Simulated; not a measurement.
An input meant for Hf2Si⁺ (charge 1, doublet).

```yaml
crystal:
  periodic: [false, false, false]
  atoms:
    - {symbol: Hf, position_ang: [-1.563502, 1.418465, -1.513523]}
    - {symbol: Hf, position_ang: [-2.614702, -0.165652, 0.234359]}
    - {symbol: Si, position_ang: [-0.156396, 0.024187, -0.023137]}
basis:
  gaussian: {orbitals: def2-SVPD, fitting: {mean_field: cc-pVTZ-jkfit}}
total_charge: 1
magnetization: {spin_polarized: true, initial_magnetization: 1}
hamiltonian: {xc: {name: wB97X-V}}
```

```sh
$ dft run in.yaml --threads 2 --pin off --events-out ev --progress --plain --max-ram 4352MiB
```

Shortened log:

```
Functional definition: wB97X-V
  name "wB97X-V"
  cite "Mardirossian & Head-Gordon, Phys. Chem. Chem. Phys. 16, 9904 (2014) doi:10.1039/C3CP54374A"
  cite "Becke, J. Chem. Phys. 107, 8554 (1997) doi:10.1063/1.475007"
  cite "Vydrov & Van Voorhis, J. Chem. Phys. 133, 244103 (2010) doi:10.1063/1.3521275"
  parameter omega = 0.3/bohr
  parameter cx = 0.167
  parameter cx1 = 0.603
  parameter cx2 = 1.194
  parameter css0 = 0.556
  parameter css1 = -0.257
  parameter cos0 = 1.219
  parameter cos1 = -1.850
  parameter b = 6.0
  parameter c = 0.01
  exchange = spin_sum(e_x_unif_sr(omega)*poly(b97_u_x, 1 - cx, cx1, cx2)) + cx*exact_x_sr(omega) + exact_x_lr(omega)
  correlation = spin_sum(e_c_pw_same_spin*poly(b97_u_same, css0, css1))
      + integral(e_c_pw_opposite_spin*poly(b97_u_opposite, cos0, cos1)) + vv10(b, c)
Error: [file] the basis set cc-pVTZ-JKFIT has no functions for Hf
```

In the def2 sets Hf takes a core potential; there is no spin–orbit coupling.

The calculation behind this (3 atoms in its input) lasted 0.1 s of wall time on 2 threads of Arm Neoverse V2. The host was shared, and the program was a development build.
